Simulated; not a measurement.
The dubnium ion Db2+ inside a hard spherical wall (all orbitals vanish at R), configuration held at [Rn] 5f14 6d2 7s1 and not refilled when levels cross. All-electron calculation, scalar-relativistic Kohn-Sham, PBE, spin-polarised, spherical densities, finite nucleus; open shells are filled with parallel spins first (spin-orbit coupling, left out, can overturn this in heavy ions); Fermi nuclear charge, rms radius 5.96 fm (estimated from 0.836 A^(1/3) + 0.57 fm). Program: a radial shooting solver on a logarithmic mesh with Libxc functionals. Eigenvalues in eV for spin up, with the zero of energy where the potential of the charges vanishes at infinity; a dash marks a level that is unbound or too diffuse for the functional's potential to be trusted. A positive occupied level is held by the wall or, in an anion where self-interaction has pushed it up, behind a barrier. The pressure on the wall is -dE/dV.

R (bohr)	E (hartree)	kinetic (hartree)	e(6p)	e(5f)	e(7s)	e(6d)	e(7p, empty)	e(7d, empty)	pressure (GPa)
free	-39447.4126	49649.194	-54.715	-41.100	-21.479	-19.456	-13.259	-	0
20	-39447.4126	49649.194	-54.715	-41.100	-21.479	-19.456	-13.259	-	< 0.0001
15	-39447.4126	49649.194	-54.715	-41.100	-21.479	-19.456	-13.259	-	< 0.0001
8	-39447.4124	49649.196	-54.707	-41.091	-21.472	-19.448	-13.189	-5.585	0.0112
6	-39447.4054	49649.272	-54.503	-40.872	-21.237	-19.256	-12.276	-1.640	0.848
5	-39447.3704	49649.544	-53.909	-40.217	-20.343	-18.626	-9.934	4.557	6.77
4	-39447.1804	49650.675	-52.129	-38.191	-16.479	-16.306	-2.040	20.004	58.2
3	-39445.9736	49656.878	-46.036	-31.271	1.880	-6.620	28.171	65.777	744

Run times: 8 timed runs behind this took 0.37 to 0.41 s of wall time each (median 0.39 s), on one thread (processor not recorded).
